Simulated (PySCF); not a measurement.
PySCF was given this input:
```python
from pyscf import gto, scf, cc

mol = gto.Mole()
mol.atom = '''
    O     1.38992049   -0.28176098   -0.58148330
    S    -0.13445586    0.02400851    0.02026324
    O     0.12119981   -0.01438956    1.45858623
    O    -0.97063154   -1.05348789   -0.46961795
    O    -0.49393968    1.33543365   -0.48378888
    H     1.77890124   -0.27049776    0.28621944
'''
mol.basis = '3-21g'
mol.charge = -1
mol.verbose = 4
mol.build()

mf = scf.RHF(mol)
mf.kernel()

mycc = cc.CCSD(mf)
mycc.kernel()
print('E(CCSD) = %.10f' % mycc.e_tot)
```

Predict the SCF-reference HOMO energy from CCSD/3-21G (PySCF).

-6.41 eV

What is the computed total energy (CCSD/3-21G)?

-1388.497540 Ry

Give the SCF-reference HOMO-LUMO gap at the level CCSD/3-21G.

18.38 eV

Estimate the SCF-reference Mulliken (on the basis functions themselves) charges in atom order that CCSD/3-21G returns for this input.

O1 -0.81, S2 2.07, O3 -0.91, O4 -0.86, O5 -0.86, H6 0.37

Estimate the number of basis functions that CCSD/3-21G returns for this input.

51
